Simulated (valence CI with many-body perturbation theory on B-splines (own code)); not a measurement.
E1 line list for Th83+

Level of theory: configuration interaction combined with many-body perturbation theory (CI+MBPT): five valence electrons over a frozen Dirac-Fock core [He], radial functions for each j: 9 s, 9 p, 8 d, 6 f, 3 g, 1 h, with the one-electron correlation potential Σ1, the two-electron term Σ2, the three-electron term Σ3, Breit, model QED; selected CI, second order for the rest (own B-spline code, finite nucleus).

No measured spectrum was set against this ion. As an estimate, large intervals hold to a few tenths of a per cent, small ones and those within an open d or f shell to about a per cent. Among the levels kept, up to 1300 cm⁻¹ of a level comes from second order outside the variational space, and about a tenth of that is noise between levels of different J, which matters for small intervals.

Lines 101 to 150 of 256 in falling wavelength, among levels below 149690 × 10³ cm⁻¹, chosen from the strongest by gf and those to the six lowest levels. Wavelengths and rates use the calculated energies. Electric multipoles are in the length gauge, E1 and E2 with the static RPA response of the core. Weak lines are less certain than strong ones. Lines between different terms over intervals too small for the method are left out, as are lines whose strength nearly cancels. The highest levels of a list are the least certain.

Levels are named by their leading jj configuration (3d3/2^4 stands for four electrons in 3d with j = 3/2), which in mixed levels can hold well under half, so a name can repeat and another be missing. Letters in brackets count levels of one name in rising energy.

| λ vac (Å) | Upper | Lower | A (s⁻¹) | log gf | Branch % |
| --- | --- | --- | --- | --- | --- |
| 3.010 | (2s 2p3/2^4) J=1/2 | (2s^2 2p3/2^3) J=3/2 | 1.47e+14 | -0.40 | 99.0 |
| 3.009 | (2s 2p1/2^2 2p3/2 3d3/2) J=5/2 [b] | (2s^2 2p1/2^2 3d3/2) J=3/2 | 8.10e+13 | -0.18 | 27.1 |
| 3.009 | (2s 2p1/2^2 2p3/2 3p1/2) J=1/2 | (2s^2 2p1/2^2 3p1/2) J=1/2 | 9.73e+13 | -0.58 | 7.3 |
| 3.008 | (2s 2p1/2^2 2p3/2 3s) J=1/2 | (2s^2 2p1/2^2 3s) J=1/2 | 9.68e+13 | -0.58 | 11.4 |
| 3.008 | (2s 2p1/2^2 2p3/2 3p1/2) J=3/2 [b] | (2s^2 2p1/2^2 3p1/2) J=1/2 | 9.54e+13 | -0.29 | 10.9 |
| 3.000 | (2s 2p1/2^2 2p3/2 3p3/2) J=3/2 [b] | (2s^2 2p1/2^2 3p3/2) J=3/2 | 9.23e+13 | -0.30 | 18.2 |
| 2.999 | (2s 2p1/2^2 2p3/2 3d3/2) J=1/2 [b] | (2s^2 2p1/2^2 3d3/2) J=3/2 | 1.04e+14 | -0.55 | 13.7 |
| 2.998 | (2s 2p1/2^2 2p3/2 3s) J=3/2 [b] | (2s^2 2p1/2^2 3s) J=1/2 | 8.97e+13 | -0.32 | 21.7 |
| 2.996 | (2s 2p1/2^2 2p3/2 3p3/2) J=1/2 [b] | (2s^2 2p1/2^2 3p3/2) J=3/2 | 9.91e+13 | -0.57 | 61.6 |
| 2.981 | (2s 2p1/2^2 2p3/2^2) J=1/2 | (2s^2 2p1/2^2 2p3/2) J=3/2 | 7.62e+13 | -0.69 | 99.9 |
| 2.980 | (2s 2p1/2^2 2p3/2^2) J=3/2 | (2s^2 2p1/2^2 2p3/2) J=3/2 | 1.46e+14 | -0.11 | 99.9 |
| 2.966 | (2s 2p1/2 2p3/2^3) J=3/2 [b] | (2s^2 2p1/2 2p3/2^2) J=5/2 | 1.22e+14 | -0.19 | 70.2 |
| 2.954 | (2s 2p1/2 2p3/2^3) J=1/2 | (2s^2 2p1/2 2p3/2^2) J=3/2 | 1.27e+14 | -0.48 | 72.3 |
| 2.951 | (2s 2p1/2 2p3/2^3) J=3/2 [b] | (2s^2 2p1/2 2p3/2^2) J=3/2 | 6.13e+12 | -1.49 | 3.5 |
| 2.917 | (2p1/2^2 2p3/2^3) J=3/2 | (2s 2p1/2^2 2p3/2^2) J=5/2 | 3.87e+13 | -0.71 | 18.0 |
| 1.632 | (2s 2p1/2 2p3/2^3) J=3/2 [a] | (2s^2 2p1/2^2 2p3/2) J=3/2 | 4.96e+10 | -4.10 | 0.1 |
| 1.623 | (2s 2p1/2 2p3/2^3) J=5/2 | (2s^2 2p1/2^2 2p3/2) J=3/2 | 5.84e+09 | -4.86 | 0.0 |
| 1.603 | (2s 2p1/2 2p3/2^3) J=1/2 | (2s^2 2p1/2^2 2p3/2) J=3/2 | 2.28e+11 | -3.76 | 0.1 |
| 1.602 | (2s 2p1/2 2p3/2^3) J=3/2 [b] | (2s^2 2p1/2^2 2p3/2) J=3/2 | 1.29e+11 | -3.70 | 0.1 |
| 1.597 | (2s 2p3/2^4) J=1/2 | (2s^2 2p1/2 2p3/2^2) J=3/2 | 2.99e+11 | -3.64 | 0.2 |
| 1.388 | (2s^2 2p1/2^2 3p1/2) J=1/2 | (2s 2p1/2^2 2p3/2^2) J=1/2 | 5.45e+10 | -4.50 | 0.6 |
| 1.241 | (2s^2 2p1/2^2 3p3/2) J=3/2 | (2s 2p1/2^2 2p3/2^2) J=1/2 | 2.12e+10 | -4.71 | 0.1 |
| 1.223 | (2s^2 2p1/2^2 3p3/2) J=3/2 | (2s 2p1/2^2 2p3/2^2) J=5/2 | 1.21e+11 | -3.96 | 0.7 |
| 1.166 | (2s^2 2p1/2^2 3d3/2) J=3/2 | (2s^2 2p1/2 2p3/2^2) J=1/2 | 2.00e+10 | -4.79 | 0.0 |
| 1.156 | (2s^2 2p1/2^2 3d3/2) J=3/2 | (2s^2 2p1/2 2p3/2^2) J=3/2 | 4.87e+10 | -4.41 | 0.0 |
| 0.9918 | (2s^2 2p1/2 2p3/2 3p1/2) J=3/2 [a] | (2s 2p1/2^2 2p3/2^2) J=1/2 | 1.19e+11 | -4.15 | 1.7 |
| 0.9858 | (2s^2 2p1/2 2p3/2 3p1/2) J=3/2 [b] | (2s 2p1/2^2 2p3/2^2) J=1/2 | 1.23e+12 | -3.14 | 9.5 |
| 0.9807 | (2s^2 2p1/2 2p3/2 3p1/2) J=3/2 [a] | (2s 2p1/2^2 2p3/2^2) J=5/2 | 7.27e+10 | -4.38 | 1.0 |
| 0.9798 | (2s^2 2p1/2 2p3/2 3p1/2) J=5/2 | (2s 2p1/2^2 2p3/2^2) J=5/2 | 3.93e+11 | -3.47 | 4.4 |
| 0.9748 | (2s^2 2p1/2 2p3/2 3p1/2) J=3/2 [b] | (2s 2p1/2^2 2p3/2^2) J=5/2 | 1.57e+12 | -3.05 | 12.1 |
| 0.9671 | (2s 2p1/2^2 2p3/2 3s) J=3/2 [a] | (2s 2p1/2^2 2p3/2^2) J=1/2 | 2.11e+14 | -0.93 | 28.1 |
| 0.9628 | (2s^2 2p1/2 2p3/2 3s) J=3/2 [a] | (2s^2 2p1/2 2p3/2^2) J=1/2 | 1.55e+12 | -3.07 | 0.4 |
| 0.9618 | (2s^2 2p1/2 2p3/2 3s) J=1/2 | (2s^2 2p1/2 2p3/2^2) J=1/2 | 2.17e+14 | -1.22 | 25.2 |
| 0.9607 | (2s^2 2p1/2 2p3/2 3s) J=3/2 [b] | (2s^2 2p1/2 2p3/2^2) J=1/2 | 2.15e+14 | -0.92 | 26.3 |
| 0.9606 | (2s 2p1/2^2 2p3/2 3s) J=1/2 | (2s 2p1/2^2 2p3/2^2) J=3/2 | 5.29e+14 | -0.83 | 62.3 |
| 0.9605 | (2s 2p1/2^2 2p3/2 3s) J=1/2 | (2s 2p1/2^2 2p3/2^2) J=1/2 | 2.24e+14 | -1.21 | 26.3 |
| 0.9596 | (2s 2p1/2^2 2p3/2 3s) J=3/2 [b] | (2s 2p1/2^2 2p3/2^2) J=3/2 | 2.79e+14 | -0.81 | 67.6 |
| 0.9595 | (2s 2p1/2^2 2p3/2 3s) J=3/2 [b] | (2s 2p1/2^2 2p3/2^2) J=1/2 | 2.55e+11 | -3.85 | 0.1 |
| 0.9594 | (2s 2p1/2^2 2p3/2 3s) J=5/2 | (2s 2p1/2^2 2p3/2^2) J=5/2 | 3.02e+14 | -0.60 | 93.7 |
| 0.9577 | (2s^2 2p1/2^2 3s) J=1/2 | (2s^2 2p1/2^2 2p3/2) J=3/2 | 6.35e+14 | -0.76 | 100.0 |
| 0.9572 | (2s^2 2p1/2 2p3/2 3s) J=3/2 [a] | (2s^2 2p1/2 2p3/2^2) J=5/2 | 5.73e+13 | -1.50 | 14.8 |
| 0.9565 | (2s 2p1/2^2 2p3/2 3s) J=3/2 [a] | (2s 2p1/2^2 2p3/2^2) J=5/2 | 4.79e+14 | -0.58 | 63.9 |
| 0.9558 | (2s^2 2p1/2 2p3/2 3s) J=5/2 | (2s^2 2p1/2 2p3/2^2) J=5/2 | 3.02e+14 | -0.61 | 69.3 |
| 0.9556 | (2s^2 2p1/2 2p3/2 3s) J=3/2 [a] | (2s^2 2p1/2 2p3/2^2) J=3/2 | 2.70e+14 | -0.83 | 69.7 |
| 0.9551 | (2s^2 2p1/2 2p3/2 3s) J=3/2 [b] | (2s^2 2p1/2 2p3/2^2) J=5/2 | 4.59e+14 | -0.60 | 56.1 |
| 0.9546 | (2s^2 2p1/2 2p3/2 3s) J=1/2 | (2s^2 2p1/2 2p3/2^2) J=3/2 | 5.34e+14 | -0.84 | 61.9 |
| 0.9543 | (2s^2 2p1/2 2p3/2 3s) J=5/2 | (2s^2 2p1/2 2p3/2^2) J=3/2 | 2.13e+13 | -1.76 | 4.9 |
| 0.9536 | (2s^2 2p1/2 2p3/2 3s) J=3/2 [b] | (2s^2 2p1/2 2p3/2^2) J=3/2 | 7.79e+13 | -1.37 | 9.5 |
| 0.9491 | (2s 2p1/2^2 2p3/2 3s) J=3/2 [b] | (2s 2p1/2^2 2p3/2^2) J=5/2 | 4.37e+13 | -1.63 | 10.6 |
| 0.9208 | (2s 2p1/2^2 2p3/2 3p1/2) J=3/2 [a] | (2s^2 2p1/2 2p3/2^2) J=1/2 | 1.11e+11 | -4.25 | 0.0 |

Cost: the run behind this took 2.7 min of wall time on one thread of Arm Neoverse V1. The host was shared with other jobs, which can slow a run.
